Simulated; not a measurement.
A nudged elastic band was laid between two geometries of Cl$_{3}$HOSi (6 atoms, charge 0, multiplicity 1).

The calculation used an electronic-structure code, RKS PBE-D4/STO-3G.

```json
{
  "movable images": "5",
  "climbing image": "yes",
  "spring": "5.0 eV/Å²",
  "optimiser": "quadratic models (default)",
  "start path": "IDPP",
  "force threshold": "0.05 eV/Å",
  "iteration limit": "60",
  "end points": "relaxed"
}
```

Image 0:

```xyz
6
Properties=species:S:1:pos:R:3
O -0.825 0.558 1.037
Si 0.176 0.057 -0.235
Cl 1.871 -1.022 0.436
Cl -0.828 -1.184 -1.626
Cl 0.776 1.840 -1.160
H -1.128 -0.314 1.502
```

Image 6:

```xyz
6
Properties=species:S:1:pos:R:3
O -1.125 -0.002 0.901
Si 0.094 -0.096 -0.272
Cl 1.796 -1.161 0.403
Cl -0.802 -1.108 -1.875
Cl 0.772 1.809 -0.902
H -0.694 0.494 1.699
```

Problem. Which bonds break or form, and what moves?

Solution. No bond is made or broken. The dihedral H6–O1–Si2–Cl3 goes from -60 to 60°. The two ends are copies of one structure, up to a mirror image or an exchange of like atoms.

Problem. What energy profile does the band end with?

Solution. The run converged. The highest image is number 3 of 0 to 6, 3.7 kJ/mol above the ends, which have the same energy within 2 meV. A vibrational analysis at the climbing image gives one clearly imaginary mode, 188i cm⁻¹: a first-order saddle point. Limits of this set-up: minimal basis.

| image | path coordinate (Å) | energy (kJ/mol) | dihedral H6–O1–Si2–Cl3 (°) |
| --- | --- | --- | --- |
| 0 | 0.00 | 0.0 | -60 |
| 1 | 0.26 | 0.8 | -42 |
| 2 | 0.52 | 2.6 | -22 |
| 3 | 0.78 | 3.7 | 0 |
| 4 | 1.03 | 2.6 | 22 |
| 5 | 1.29 | 0.8 | 42 |
| 6 | 1.55 | 0.0 | 60 |

Problem. What is the geometry of the highest image?

Solution. 
```xyz
6
Properties=species:S:1:pos:R:3
O -1.092 0.334 0.886
Si 0.101 0.017 -0.280
Cl 1.691 -1.103 0.554
Cl -0.752 -1.036 -1.897
Cl 0.832 1.837 -1.056
H -0.738 -0.113 1.747
```

Problem. What are the harmonic wavenumbers there?

Solution. 188i, 148, 158, 213, 227, 247, 445, 621, 624, 855, 1179, 3626 cm⁻¹.

The band took 6 iterations and of the order of 50 core-seconds.

Run time: 53 s on 1 thread of Arm Neoverse V2 (shared host), peak memory 0.098 GiB.
